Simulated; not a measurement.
Final energies of ZrO in kcal/mol relative to the state "triplet", each level at its own relaxed geometry (unnamed code in def2-TZVP with def2 ECPs; correlated levels with the program's default frozen cores; open shells unrestricted; singlets unrestricted at PBE, unrestricted at r2SCAN, unrestricted at B3LYP (VWN5), unrestricted at PBE0, unrestricted at CCSD(T)). Multiplicity 5 is not shown (unconverged, doubtful, dissociated or too high). An optimiser finds the nearest stationary point, so a lower structure may exist.

A dagger marks a broken-symmetry M_S = 0 solution, which mixes the singlet with higher spin states; where it is the zero, the whole column rests on it.

The multiplicity alone is fixed; the levels may sit in different spatial states of the open shells.

CCSD(T) started from a stationary point reached with PBE0/def2-TZVP with def2 ECPs, and so inherits that basin.

The structure taken as zero, at frozen-core CCSD(T)/def2-TZVP with def2 ECPs:

```xyz
2

Zr    -0.0011     0.0128    -0.8733
O      0.0011    -0.0128     0.8733
```
Charge 0, spin multiplicity 3.

| state | ends at CCSD(T) as | PBE | r2SCAN | B3LYP (VWN5) | PBE0 | CCSD(T) |
|---|---|---|---|---|---|---|
| singlet | bonds of the start (C∞v) | -1.9† | 0.9† | -2.1† | 0.6† | 5.1† |
| triplet | bonds of the start (C∞v) | 0.0 | 0.0 | 0.0 | 0.0 | 0.0 |

Frozen orbitals beyond the core potentials: 1. Spin–orbit coupling is left out, which matters for heavy atoms.
singlet at CCSD(T): With <S²> = 1.01 for the reference, this M_S = 0 solution mixes singlet and triplet and is not a pure singlet. Nor is it the lowest M_S = 0 solution at this level: before switching to it, the same optimisation reached −121.94854 Eh, below the triplet's −121.93397 Eh. The +5.1 kcal/mol therefore reflects the broken-symmetry reference and does not show a triplet ground state; the known ground state of ZrO is the closed-shell ¹Σ⁺ singlet.
